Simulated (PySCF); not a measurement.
**Ionisation energy of Cm⁶⁹⁺ by level of theory**

Cm⁶⁹⁺ [Ar] 3d9 (2D) → Cm⁷⁰⁺ [Ar] 3d8 (3F), as a difference of total energies. Computed with PySCF 2.14 in an even-tempered Gaussian basis (17 s from 21 bohr⁻², ratio 2.5; 13 p from 28 bohr⁻², ratio 2.5; 7 d from 28 bohr⁻², ratio 2.5; 4 f from 110 bohr⁻², ratio 2.7; 3 g from 170 bohr⁻², ratio 2.7), with the spin-free X2C one-electron Hamiltonian (Gaussian nucleus). Correlated levels: outer shells: [Ne] frozen; virtual orbitals above 40 to 60 times the deepest correlated orbital energy dropped. The calculations carry no spin-orbit coupling.

| method | ionisation energy (eV) |
| --- | --- |
| UHF | 8539.0 |
| LDA | 8537.3 |
| PBE | 8536.0 |
| PBE0 | 8537.4 |
| r2SCAN | 8535.8 |
| M06-L | 8539.0 |
| revPBE | 8535.9 |
| MP2 (outer shells) | 8540.8 |
| SCS-MP2 (outer shells) | 8540.5 |

Spin-orbit coupling is strong in these open shells (close to jj coupling). The scalar numbers leave it out and a first-order estimate fails, so it can dominate the gap to the real levels.

Breit and QED terms and the two-electron picture change are absent.

For comparison: 8440 ± 50 eV (theoretical estimate listed by NIST; NIST Atomic Spectra Database, ionization energies).
